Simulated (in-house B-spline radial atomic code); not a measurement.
**BLYP excitations of Db5+**

Method: BLYP. Computed with a B-spline radial code for spherical atoms: linear response of the closed shell [Rn] 5f14 with the functional's adiabatic kernel; scalar-relativistic (spin-free one-electron X2C), finite nucleus, no spin-orbit coupling, no double excitations, S, P, D and F terms only; shells from n = 4 respond. Only terms of natural parity with L up to 3 were computed.

Spin-orbit coupling is strong here, so these LS terms don't match observed levels.

Command:
```bash
python run_td.py task.json out
```
Settings (radii: box in bohr, nucleus in fm):
```
Z                        105
electrons                100
configuration            [Rn] 5f14
hamiltonian              x2c
method                   b88,lyp
box_radius               16.35
rms_radius               5.95995
intervals                69
```

Cost of the run: 3.7 s on 1 thread of AMD EPYC 9R45 96-Core Processor (Zen 5) (shared host).

The lowest states, in the order of their Tamm-Dancoff energies; the method's threshold (minus the highest occupied level) is 76.12 eV. Labels give the largest channel, * marks a mixed state, and oscillator strengths are full-response dipole values. Semilocal kernels can invert the small singlet-triplet splittings of Rydberg terms. Energies in eV:

```tsv
state	full response	Tamm-Dancoff	oscillator strength
5f → 6d 3P	25.812	25.853	-
5f → 6d 3F	26.178	26.197	-
5f → 6d 1F	?	?	-
5f → 7s 3F	?	?	-
5f → 7s 1F	28.231	28.235	-
5f → 6d 1P	28.338	28.607	0.311
6p → 6d 3P	38.35	38.41	-
6p → 6d 3F	38.71	38.75	-
5f → 7p 3D	39.57	39.57	-
5f → 7p 1D	39.96	39.97	-
```

Q: Where does 5f → 6d 1F lie?

A: At 26.856 eV in full response, 26.870 eV in Tamm-Dancoff.

Q: Where does 5f → 7s 3F lie?

A: At 28.013 eV in full response, 28.018 eV in Tamm-Dancoff.

Q: How large is the singlet-triplet splitting of 5f → 6d (F terms) in Tamm-Dancoff?

A: 0.672 eV, from the unrounded values.

Q: What polarisabilities and dispersion coefficient does the method give?

A: Dipole 3.598 bohr³, quadrupole 5.235 bohr⁵, C6 21.43 hartree·bohr⁶ for two such species.
